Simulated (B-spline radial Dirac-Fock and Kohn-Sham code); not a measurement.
Binding energies of Np⁴¹⁺

System: Np⁴¹⁺, [Kr] 4d10 4f6; nuclear rms radius 5.7436 fm (A = 237).

Input of the calculation (task.json; shells as n, l, electrons):

```json
{"items": [{
  "Z": 93,
  "q": 41,
  "cfg": [[1, 0, 2], [2, 0, 2], [2, 1, 6], [3, 0, 2], [3, 1, 6], [3, 2, 10], [4, 0, 2], [4, 1, 6], [4, 2, 10], [4, 3, 6]],
  "A": 237,
  "rrms": 5.7436,
  "do": ["binding"]
}]}
```

Launch: `python xray_run.py task.json out`

Model: multi-electron Dirac-Fock with separately optimised hole states, Breit and Lamb-shift corrections added in first order. Program: a radial B-spline solver. Correlation energy is missing from these numbers. Energies are counted from the vacuum level.

All terms are in eV, carry their sign (relaxation lowers the binding energy) and add up to the binding energy; ⟨r⟩ is the mean radius of the orbital in the initial state.

```tsv
subshell	−ε (Koopmans)	relaxation	Breit	QED	binding energy	⟨r⟩ (bohr)
1s	121200.3	-80.28	-498.57	-266.20	120355.3	0.013
2s	24259.3	-38.77	-63.07	-44.39	24113.1	0.056
2p1/2	23434.8	-44.50	-103.88	-3.74	23282.7	0.045
2p3/2	19389.8	-38.41	-55.52	-5.88	19290.0	0.055
3s	7434.4	-14.49	-13.25	-10.58	?	0.144
3p1/2	7062.4	-15.84	-21.80	-1.24	7023.5	0.135
3p3/2	6109.0	-13.26	-11.18	-1.64	6082.9	0.153
3d3/2	5528.4	-16.22	-9.83	0.68	5503.0	0.132
3d5/2	5337.4	-15.32	-6.71	0.20	5315.5	0.138
4s	3027.3	-2.83	-3.82	-3.10	3017.5	0.303
4p1/2	2857.0	-3.01	-6.12	-0.34	2847.6	0.300
4p3/2	2577.7	-2.33	-3.01	-0.48	2571.9	0.330
4d3/2	2307.0	-2.63	-2.46	0.18	2302.1	0.321
4d5/2	2252.9	-2.39	-1.59	0.05	2249.0	0.329
4f	1920.9	-2.95	-0.43	0.14	1917.7	0.308
```

Q: Which binding energy belongs in the row of 3s?

A: 7396.1 eV, the sum of the terms in that row (to rounding).

For the deepest level, K (1s), the Breit terms make up -0.414 % of the binding energy, QED -0.221 % and orbital relaxation -0.067 %.

Spin-orbit splittings: 2p 3992.7 eV, 3p 940.6 eV, 3d 187.5 eV, 4p 275.6 eV, 4d 53.06 eV.

Going to the tabulated ground configuration of the next ion removes an electron from N6,7 (4f), computed at 1917.7 eV. NIST lists 1910 ± 100 eV as the ionisation energy of this species (theoretical), -7.65 eV from the computed value, within the stated uncertainty.
